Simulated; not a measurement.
Values are calculated unless marked as measured or tabulated.
Rf IV, 101 electrons, occupied as [Rn] 5f14 7s1. Code: a radial shooting solver on a logarithmic mesh with Libxc functionals. Model: non-relativistic Kohn-Sham, LDA (Slater exchange, Perdew-Wang correlation), spin-polarised, spherical densities, point nucleus; open shells are filled with parallel spins first (spin-orbit coupling, left out, can overturn this in heavy ions); relativity is left out, which matters for an element this heavy.

Normalised radial functions P(r) = r R(r), r in bohr:

```
   r/bohr * 6s down, o 5f down (the largest magnitude, 1.16, reaches the edge; | marks zero, & curves that meet)
 0.000567                             o*
0.0007746                             o*
 0.001058                             o*
 0.001457                             o*
 0.001991                             o *
  0.00272                             o *
 0.003745                             o *
 0.005117                             o  *
 0.006991                             o  *
 0.009627                             o  *
  0.01315                             o *
  0.01797                             &
  0.02474                           * o
   0.0338                         *   o
  0.04618                         *   |o
   0.0636                            *|  o
  0.08688                             |   * o
   0.1187                             |     *   o
   0.1635                             *              o
   0.2233                     *       |             o
   0.3051                        *    |    o
   0.4201                  o          |        *
    0.574     o                       |           *
   0.7841  o                     *    |
     1.08       * o                   |
    1.475       *          o          |
    2.015                 *       o   |
    2.775                          * o|
    3.792                            *o
     5.18                             &
    7.133                             &
    9.745                             &
```

6s down: eigenvalue -76.927 eV, 5 radial nodes at r = 0.0184, 0.0675, 0.164, 0.347, 0.730 bohr, <r> = 1.38 bohr, 90 % of the charge inside 1.96 bohr. 5f down: eigenvalue -58.347 eV, 1 radial node at r = 0.338 bohr, <r> = 0.878 bohr, 90 % of the charge inside 1.36 bohr.

Time and hardware: the calculation behind this needed 0.24 s on one thread (processor not recorded).
